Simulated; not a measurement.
Isolated molecules relaxed with PBE0-D4/def2-TZVP; ΔE leaves out vibrations. CCSD(T)/CBS adds triple-zeta CCSD(T) − MP2 to the extrapolated MP2 energy (def2 sets, frozen cores). This one scheme is used for every species. Elements past krypton have def2 core potentials. For Sn outer-core shells are correlated without core-valence functions, which leaves a few kJ/mol of doubt a bond. One conformer a species, not always the lowest.

Reaction (ligand exchange at the Sn–C bond): `B[CH2][SnH3]` + `OCS` → `SC[O][SnH3]` + `BC`

`B[CH2][SnH3]`:

Cartesian coordinates in Å:
```
B 0.587 -1.102 0.840
C -0.777 -0.546 0.491
Sn 0.025 1.031 -0.827
H 1.100 -1.937 0.148
H 1.214 -0.648 1.757
H -1.331 0.014 1.244
H -1.431 -1.116 -0.167
H -0.641 0.778 -2.374
H 1.727 0.997 -0.930
H -0.473 2.528 -0.181
```

`OCS`:

```xyz
7

O     0.698   -0.999    0.247
C    -0.337   -0.112   -0.095
S     0.315    1.309   -0.973
H     0.316   -1.725    0.750
H    -1.052   -0.561   -0.795
H    -0.886    0.231    0.788
H     0.947    1.857    0.078
```

`SC[O][SnH3]`:

Z-matrix (Å, degrees):
```
C
O 1 1.377
S 1 1.827 2 114.9
H 1 1.100 2 113.2 3 117.9
H 1 1.093 2 109.0 3 -121.7
Sn 2 1.990 1 119.4 3 -45.8
H 3 1.344 1 96.2 2 -65.0
H 6 1.705 2 107.9 1 -37.8
H 6 1.701 2 109.8 1 86.5
H 6 1.704 2 100.3 1 -155.9
```

`BC`:

```xyz
7

B    -0.320    0.754    0.320
C     0.305   -0.533   -0.274
H    -0.065    1.103    1.438
H    -1.124    1.391   -0.300
H     1.267   -0.822    0.153
H    -0.406   -1.324    0.027
H     0.344   -0.570   -1.364
```

```json
{"species": "`B[CH2][SnH3]`", "HF/def2-QZVPP energy (Eh)": "-279.96657"}
{"species": "`OCS`", "HF/def2-QZVPP energy (Eh)": "-512.65306"}
{"species": "`SC[O][SnH3]`", "HF/def2-QZVPP energy (Eh)": "-727.16239"}
{"species": "`BC`", "HF/def2-QZVPP energy (Eh)": "-65.47124"}
```

Q: Work out ΔE.

A: ΔE = (-727.16239) + (-65.47124) − (-279.96657) − (-512.65306) = -0.01400 Eh = -8.8 kcal/mol. CCSD(T)/CBS gives -5.2 kcal/mol.

Largest T1 diagnostic among the species: 0.014.

In def2-TZVPP, CCSD(T) changes the Hartree–Fock value by +4.1 kcal/mol (the triples alone add +0.1 kcal/mol) and MP2 changes it by +4.4 kcal/mol. The D4 term adds −0.7 kcal/mol with B3LYP and −0.4 kcal/mol with PBE0; it sums over pairs of atoms, weighted by their polarisabilities, and B3LYP, whose exchange is more repulsive, gets the larger term.

B3LYP here is the variant with VWN-RPA as its local correlation; programs differ in this.

Wall times of runs on species here (7 to 10 atoms): PBE0-D4/def2-TZVPP single point (4 runs), 1.2 to 3.3 s each on 2 to 4 threads; CCSD(T)/def2-QZVPP single point, 6.5 s on one NVIDIA H100 GPU, with 2 threads; MP2/def2-QZVPP single point (3 runs), 7.5 to 23 s each on 2 to 4 threads; PBE0-D4/def2-TZVP relaxation (4 runs), 11 to 99 s each on 2 to 4 threads; PBE0-D4/def2-TZVP vibrational analysis (3 runs), 35 s to 2.5 min each on 2 threads; CCSD(T)/def2-TZVPP single point (4 runs), 7 s to 2.9 min each on 2 to 4 threads. They ran on Arm Neoverse V1 or Intel Xeon Platinum 8488C (where recorded). Some hosts and some GPUs were shared, so the times are rough. The program was a development build.
